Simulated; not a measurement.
Series: Si29H36, surface. Gas-phase values, no solvent. Each species was relaxed from one start; no search for lower structures was made at this level. All members: neutral, multiplicity 1. Level: B3LYP-D3(BJ)/def2-SVP // PBE-D3(BJ)/def2-SVP, beside PBE-D3(BJ)/def2-SVP at the same geometries. B3LYP has the VWN-RPA correlation part, as in Gaussian.  Orbital energies are measured against the vacuum level.

```
species                          HOMO, PBE (eV)  HOMO, B3LYP-D3(BJ) (eV)
-------------------------------  --------------  -----------------------
Si29H35-F                                 -6.21                    -7.00
Si29H36 nanodot                           -6.21                    -6.98
Si29H35-Cl                                -6.20                    -6.98
Si29H35-CH3                               -6.14                    -6.91
Si29H35-SH                                -5.81                    -6.62
Si29H34O (one Si=O double bond)           -5.47                    -6.34
Si29H34S (one Si=S double bond)           -5.13                 withheld
```

Q: Fit y = a + b·x, y being the HOMO at the first level, to the 6 complete rows by least squares, with x = the PBE value in eV. Give a, b and the rms residual, and predict the withheld value.

A: Means of the 6 rows: x̄ = -6.0067, ȳ = -6.805 eV. Σ(x − x̄)² = 0.46453 and Σ(x − x̄)(y − ȳ) = 0.409, so b = 0.880 and a = ȳ − b·x̄ = -1.519 eV. The rms residual is 0.010 eV. At x = -5.13 the line gives -6.03 eV, outside the range of the fitted rows. The run for Si29H34S (one Si=S double bond) gave -5.84 eV, so the line is off by 0.19 eV, more than twice the rms residual.

Codes: unnamed code.
